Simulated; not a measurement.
A nudged elastic band was laid between two geometries of CH3ClO2Si (8 atoms, charge 0, multiplicity 1).

Method: RKS PBE0-D4/def2-SVP.

```json
{"movable images": "9", "climbing image": "yes", "spring": "5.0 eV/Å²", "optimiser": "quadratic models (default)", "start path": "through a guess of the saddle point", "force threshold": "0.03 eV/Å", "iteration limit": "59", "end points": "relaxed"}
```

First end point:

```xyz
8
Properties=species:S:1:pos:R:3
O 0.008 1.173 1.483
Si 0.663 0.004 0.540
O 0.766 0.236 -1.130
C -0.269 -0.710 -0.843
Cl -1.919 -0.079 -1.135
H -0.829 1.535 1.166
H 1.840 -0.547 1.229
H -0.167 -1.669 -1.366
```

Last end point:

```xyz
8
Properties=species:S:1:pos:R:3
O -0.408 1.216 1.274
Si 0.443 0.070 0.468
O 0.683 0.236 -1.191
C -0.305 -0.780 -0.946
Cl -1.941 -0.370 -1.494
H 0.038 1.730 1.953
H 1.620 -0.396 1.234
H -0.037 -1.763 -1.354
```

Task: What changes between the two ends?

Result: No bond is made or broken. The dihedral H6–O1–Si2–O3 goes from 47 to -117°.

Task: Give the energies along the band, and the barrier.

Result: The forces met the threshold. The highest image is number 6 of 0 to 10, 19.9 kJ/mol above the first end and 3.4 kJ/mol above the last; the last end lies 16.5 kJ/mol above the first. A vibrational analysis at the climbing image gives one clearly imaginary mode, 244i cm⁻¹: a first-order saddle point.

```csv
image,path coordinate (Å),energy (kJ/mol),dihedral H6–O1–Si2–O3 (°)
0,0.00,0.0,47
1,0.20,1.3,57
2,0.39,5.2,73
3,0.59,10.9,93
4,0.78,16.1,113
5,0.98,19.1,133
6,1.17,19.9,151
7,1.42,19.2,173
8,1.66,18.0,-165
9,1.90,16.9,-141
10,2.14,16.5,-117
```

Task: What is the geometry of the highest image?

Result: 
```xyz
8
Properties=species:S:1:pos:R:3
O -0.039 1.467 1.141
Si 0.558 0.100 0.461
O 0.781 0.162 -1.203
C -0.291 -0.745 -0.909
Cl -1.888 -0.201 -1.458
H -0.566 1.420 1.944
H 1.658 -0.497 1.247
H -0.121 -1.764 -1.278
```

Task: What are the harmonic wavenumbers there?

Result: 244i, 124, 253, 344, 389, 552, 671, 703, 755, 832, 852, 938, 1097, 1118, 1271, 2303, 3159, 3945 cm⁻¹.

The band took 11 iterations and of the order of 7 core-minutes.

Run time: 3.9 min on 2 threads of Intel(R) Xeon(R) Platinum 8259CL CPU @ 2.50GHz (Skylake/Cascade Lake), with other jobs on the host, peak memory 0.22 GiB.
